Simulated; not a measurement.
A search over several starts for the lowest SCF solution of W(C5H4Me)2F2 (C₁₂H₁₄F₂W) at the given spin, in a small basis.

```yaml
crystal:
  periodic: [false, false, false]
  atoms:
    - {symbol: W, position_ang: [0.060312, -0.070915, 0.179262]}
    - {symbol: C, position_ang: [0.226125, -0.181873, 2.621981]}
    - {symbol: C, position_ang: [1.281139, 0.535860, 3.387768]}
    - {symbol: C, position_ang: [-1.045151, 0.349795, 2.244729]}
    - {symbol: C, position_ang: [-1.729852, -0.645285, 1.494575]}
    - {symbol: C, position_ang: [-0.870505, -1.779783, 1.368155]}
    - {symbol: C, position_ang: [0.332294, -1.484181, 2.076077]}
    - {symbol: H, position_ang: [2.021720, -0.167123, 3.791854]}
    - {symbol: H, position_ang: [0.840696, 1.103511, 4.219601]}
    - {symbol: H, position_ang: [1.803493, 1.240025, 2.720359]}
    - {symbol: H, position_ang: [-1.433703, 1.326930, 2.529116]}
    - {symbol: H, position_ang: [-2.744800, -0.569047, 1.108615]}
    - {symbol: H, position_ang: [-1.104455, -2.718582, 0.868962]}
    - {symbol: H, position_ang: [1.206371, -2.130400, 2.145279]}
    - {symbol: C, position_ang: [0.201078, 0.480512, -2.668176]}
    - {symbol: C, position_ang: [1.456463, 0.738011, -3.419907]}
    - {symbol: C, position_ang: [-0.518817, -0.706689, -2.626350]}
    - {symbol: C, position_ang: [-1.504617, -0.608935, -1.595416]}
    - {symbol: C, position_ang: [-1.524881, 0.747177, -1.115547]}
    - {symbol: C, position_ang: [-0.366926, 1.361164, -1.684010]}
    - {symbol: H, position_ang: [1.430201, 1.708843, -3.939864]}
    - {symbol: H, position_ang: [1.645680, -0.051149, -4.160021]}
    - {symbol: H, position_ang: [2.309824, 0.754049, -2.722126]}
    - {symbol: H, position_ang: [-0.255863, -1.618795, -3.160881]}
    - {symbol: H, position_ang: [-2.269122, -1.358302, -1.387670]}
    - {symbol: H, position_ang: [-2.342086, 1.254302, -0.601683]}
    - {symbol: H, position_ang: [-0.059031, 2.393372, -1.515726]}
    - {symbol: F, position_ang: [1.485583, 1.173419, 0.577273]}
    - {symbol: F, position_ang: [1.468820, -1.075902, -0.736210]}
basis:
  gaussian: {orbitals: def2-SVP, initial_orbitals: start.molden}
magnetization: {spin_polarized: true, initial_magnetization: 2}
hamiltonian: {xc: pbe, dispersion: d4}
output: {orbitals: {seedname: orbitals}}
```

The file start.molden holds the orbitals of an earlier run on this structure, at another level or in another basis.

```sh
$ dft run in.yaml --threads 6 --pin off --events-out ev --progress --plain --max-ram 7833MiB
```

It prints (some lines left out):

```
Functional definition: PBE
3311 factors; their error is unknown
mean field evaluation 1: about -19899.8786 eV, gradient 7.5e0 eV
mean field evaluation 2: about -19900.1595 eV, gradient 3.0e-1 eV
mean field evaluation 4: about -19899.9709 eV, gradient 6.0e-3 eV
mean field evaluation 8: about -19862.3864 eV, gradient 8.5e1 eV
mean field evaluation 16: about -19900.1608 eV, gradient 5.4e-1 eV
mean field evaluation 32: about -19899.9709 eV, gradient 1.1e-4 eV
mean field -19899.97086351 eV, -731.3104405493 hartree, gradient 4.6e-5 eV, S^2 2.008913; 1 other end points of the search recorded, 0 dependent functions left out
reference -19899.97093417 eV, -731.3104431459 hartree; 60, 58 occupied and 238, 240 virtual orbitals, 3311 factors
Total energy: -19901.04270954 eV, -731.3498301644 hartree
```

Run time 8.5 s (6 threads of Intel Xeon 6975P-C on a shared host).

In the def2 sets W takes a core potential; there is no spin–orbit coupling. At PBE0-D4/def2-SVP a singlet of charge 0 lies 1.14 eV below the triplet, each at its own geometry.
